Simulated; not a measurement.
Q: These are the eigenvalues of the occupied orbitals of an atom or ion with whole-number occupations (hartree). All-electron calculation, scalar-relativistic Kohn-Sham, r2SCAN, spin-polarised, spherical densities, finite nucleus; meta-GGA in the generalised Kohn-Sham scheme; Fermi nuclear charge, rms radius of each element as measured or else 0.836 A^(1/3) + 0.57 fm. Program: a radial shooting solver on a logarithmic mesh with Libxc functionals.

| orbital | eigenvalue |
|---|---|
| 1s up | -6737.579 |
| 1s down | -6737.567 |
| 2s up | -1367.671 |
| 2s down | -1367.649 |
| 2p up | -1042.986 |
| 2p down | -1042.962 |
| 3s up | -371.4106 |
| 3s down | -371.4015 |
| 3p up | -284.3463 |
| 3p down | -284.3366 |
| 3d up | -229.2508 |
| 3d down | -229.2333 |
| 4s up | -111.1635 |
| 4s down | -111.1405 |
| 4p up | -82.90527 |
| 4p down | -82.88904 |
| 4d up | -61.82966 |
| 4d down | -61.80923 |
| 4f up | -41.99140 |
| 4f down | -41.96895 |
| 5s up | -34.32376 |
| 5s down | -34.24690 |
| 5p up | -25.00260 |
| 5p down | -24.92366 |
| 5d up | -17.33287 |
| 5d down | -17.25487 |
| 6s up | -12.25568 |
| 6s down | -12.11850 |
| 5f up | -10.19226 |
| 5f down | -10.10912 |
| 6p up | -9.46028 |
| 6p down | -9.30587 |

Which element is it, and in what charge state? The configuration may be excited. Open shells, if any, are filled with parallel spins first.

A: Z = 110, darmstadtium, charge +13: Ds13+ in [Xe] 4f14 5d9 5f14 6s2 6p4. The list shows which subshells hold electrons but not how many an open one holds; the 1s level, -6737.6 hartree, gives Z - s = 116.1 by -(Z - s)^2/2, which with screening and relativity narrows Z to a few neighbours, and the depths of the outer levels then fix element, charge and occupations together.

Time and hardware: the run behind this took 0.41 s on one thread (processor not recorded).
